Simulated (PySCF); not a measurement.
Can point charges reproduce the dipole moment of `FCC#CC1=CC[SiH2]1`?

Coordinates (GFN2-xTB, Å) and charges (e) from the PBE0/pcSseg-1 density (PySCF):

```json
{"atom": "F1", "x": "3.846", "y": "-1.554", "z": "-0.128", "Mulliken": "-0.3351", "IAO": "-0.3234", "Hirshfeld": "-0.1278", "ESP-fitted": "-0.2151"}
{"atom": "C2", "x": "3.517", "y": "-0.254", "z": "0.207", "Mulliken": "+0.2052", "IAO": "+0.0287", "Hirshfeld": "+0.0373", "ESP-fitted": "+0.0475"}
{"atom": "C3", "x": "2.088", "y": "-0.043", "z": "0.156", "Mulliken": "-0.3541", "IAO": "-0.0827", "Hirshfeld": "-0.0640", "ESP-fitted": "+0.0786"}
{"atom": "C4", "x": "0.888", "y": "0.072", "z": "0.096", "Mulliken": "+0.3811", "IAO": "-0.0222", "Hirshfeld": "-0.0516", "ESP-fitted": "-0.3433"}
{"atom": "C5", "x": "-0.500", "y": "0.161", "z": "0.015", "Mulliken": "-0.5401", "IAO": "-0.2847", "Hirshfeld": "-0.0930", "ESP-fitted": "+0.0106"}
{"atom": "C6", "x": "-1.330", "y": "1.196", "z": "0.240", "Mulliken": "-0.0976", "IAO": "-0.1019", "Hirshfeld": "-0.0187", "ESP-fitted": "-0.0378"}
{"atom": "C7", "x": "-2.713", "y": "0.662", "z": "-0.012", "Mulliken": "-0.4652", "IAO": "-0.5367", "Hirshfeld": "-0.1630", "ESP-fitted": "-0.5723"}
{"atom": "Si8", "x": "-1.910", "y": "-1.043", "z": "-0.425", "Mulliken": "+0.7141", "IAO": "+0.7671", "Hirshfeld": "+0.3638", "ESP-fitted": "+0.5803"}
{"atom": "H9", "x": "4.037", "y": "0.395", "z": "-0.509", "Mulliken": "+0.1326", "IAO": "+0.1653", "Hirshfeld": "+0.0594", "ESP-fitted": "+0.0993"}
{"atom": "H10", "x": "3.904", "y": "-0.084", "z": "1.221", "Mulliken": "+0.1326", "IAO": "+0.1653", "Hirshfeld": "+0.0594", "ESP-fitted": "+0.0996"}
{"atom": "H11", "x": "-1.089", "y": "2.206", "z": "0.538", "Mulliken": "+0.0807", "IAO": "+0.1533", "Hirshfeld": "+0.0559", "ESP-fitted": "+0.1448"}
{"atom": "H12", "x": "-3.356", "y": "0.714", "z": "0.867", "Mulliken": "+0.1491", "IAO": "+0.1488", "Hirshfeld": "+0.0381", "ESP-fitted": "+0.1666"}
{"atom": "H13", "x": "-3.231", "y": "1.182", "z": "-0.817", "Mulliken": "+0.1491", "IAO": "+0.1488", "Hirshfeld": "+0.0381", "ESP-fitted": "+0.1658"}
{"atom": "H14", "x": "-2.166", "y": "-2.126", "z": "0.520", "Mulliken": "-0.0763", "IAO": "-0.1128", "Hirshfeld": "-0.0669", "ESP-fitted": "-0.1120"}
{"atom": "H15", "x": "-1.991", "y": "-1.476", "z": "-1.818", "Mulliken": "-0.0763", "IAO": "-0.1127", "Hirshfeld": "-0.0669", "ESP-fitted": "-0.1127"}
```

Q: What dipole does each set of charges give (1 e·Å = 4.803 D), and what does the density give?

A: The full density gives (-1.48, 1.63, 0.34) D, 2.22 D in size; dipole vectors point from the negative to the positive end.

```tsv
scheme	μx	μy	μz	size (D)	share of the full size (%)	angle to the full dipole (°)
Mulliken	-1.78	0.15	-0.09	1.79	80	44
IAO	-2.08	1.21	0.18	2.41	108	18
Hirshfeld	-1.36	0.57	0.05	1.48	66	26
ESP-fitted	-1.48	1.61	0.35	2.22	100	0
```

Q: Which set comes closest?

A: Length of the difference vector: ESP-fitted 0.01 D, IAO 0.75 D, Hirshfeld 1.10 D, Mulliken 1.56 D. Closest: ESP-fitted. ESP charges are fitted to the potential around the molecule, whose slowest-falling term is the dipole's. The schemes that divide the density aren't constrained to reproduce the dipole.

Q: What is left for the Hirshfeld atoms' own dipoles?

A: The Hirshfeld atoms' densities add up to the full density, so μ = Σ q r + Σ (atomic dipoles). The atomic dipoles sum to (-1.48, 1.63, 0.34) − (-1.36, 0.57, 0.05) = (-0.12, 1.06, 0.29) D, 1.10 D in size.

Q: With the origin at the mean of the coordinates, (0.000, 0.001, 0.010) Å, which are the largest single terms, by size, of the Hirshfeld dipole along the direction of the full one?

A: F1 +2.28, C7 -1.79, Si8 +0.77, H9 -0.71, H10 -0.70 D; all 15 atoms together +1.33 D. The single terms depend on the origin, their sum doesn't.

Q: Give the size of the full dipole in other units.

A: 2.22 D = 0.875 au = 0.463 e·Å = 7.41 × 10⁻³⁰ C·m.

Isolated species at its GFN2-xTB geometry, gas phase.

The PBE0/pcSseg-1 NMR shielding run behind this (15 atoms in its input) took 55 s of wall time on one thread of Arm Neoverse N1, with a peak memory of 0.8 GiB. The host was shared with other jobs.
